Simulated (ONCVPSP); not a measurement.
Building the ONCV potential for gold (Au) (PBE, scalar-relativistic).

ONCVPSP 4.0.1 was run on this input:

```
# ATOM AND REFERENCE CONFIGURATION
# atsym  z   nc   nv     iexc    psfile
  Au 79.00   12    2        4      upf
#
#   n    l    f
    1    0    2.00
    2    0    2.00
    2    1    6.00
    3    0    2.00
    3    1    6.00
    3    2   10.00
    4    0    2.00
    4    1    6.00
    4    2   10.00
    4    3   14.00
    5    0    2.00
    5    1    6.00
    5    2   10.00
    6    0    1.00
#
# PSEUDOPOTENTIAL AND OPTIMIZATION
# lmax
    2
#
#   l,   rc,      ep,       ncon, nbas, qcut
    0    2.15    0.00    4    8    3.60
    1    2.25    0.17    5    9    3.20
    2    1.95    0.00    4    8    7.00
#
# LOCAL POTENTIAL
# lloc, lpopt,  rc(5),   dvloc0
    4    4    1.35    3.00
#
# VANDERBILT-KLEINMAN-BYLANDER PROJECTORs
# l, nproj, debl
    0    2    3.00
    1    3    3.30
    2    2    3.50
#
# MODEL CORE CHARGE
# icmod, fcfact, rcfact
    3    4.25    1.45
#
# LOG DERIVATIVE ANALYSIS
# epsh1, epsh2, depsh
   -2.00    5.00    0.02
#
# OUTPUT GRID
# rlmax, drl
    6.00    0.01
#
# TEST CONFIGURATIONS
# ncnf
    4
# nvcnf
#   n    l    f
    2
    5    2   10.00
    6    0    0.00
#
    2
    5    2    9.00
    6    0    0.00
#
    2
    5    2    8.00
    6    0    0.00
#
    2
    5    2    9.00
    6    0    1.00
#
```

Command:

```bash
oncvpsp.x < Au.dat > Au.out
```

Output (shortened: citation, most of the input echo, consistency checks and plot data are left out):

```
ONCVPSP  (Optimized Norm-Conservinng Vanderbilt PSeudopotential)
scalar-relativistic version 4.0.1

#   n    l    f        energy (Ha)
    1    0    2.00    -2.9689259E+03
    2    0    2.00    -5.2382240E+02
    2    1    6.00    -4.5276778E+02
    3    0    2.00    -1.2363495E+02
    3    1    6.00    -1.0302982E+02
    3    2   10.00    -8.1043342E+01
    4    0    2.00    -2.6835011E+01
    4    1    6.00    -2.0080110E+01
    4    2   10.00    -1.1976524E+01
    4    3   14.00    -2.9811731E+00
    5    0    2.00    -3.9824900E+00
    5    1    6.00    -2.1969617E+00
    5    2   10.00    -2.5273410E-01
    6    0    1.00    -2.1176012E-01

Reference configufation results
  iterations    27
  all-electron total energy (Ha)   -1.90118705D+04

Begin loop to  construct optimized pseudo wave functions
and semi-local pseudopoentials for all angular momenta

   Wellstate for l =  0  n =  8
     eigenvalue =   2.7882
     asymptotic potential =   3.2882
     half-point radius =  3.7395

Calculating optimized projector #   1

 for l=   0

    Fraction of norm inside rc  0.268443
    Optimizing pswf for qcut=   3.60 a_B^-1,  ecut=   6.50 Ha
    Residual kinetic energy error=  5.59D-05 Ha
 ERROR pspot:  first pseudo wave function has node,          program will stop
 ERROR pspot: try changing psp parameters for this l
```

The run stopped because the optimised pseudo-wave of the first projector has a node, so the radial equation cannot be inverted for a potential.

The run took about 0.39 s on one core of a shared server CPU.
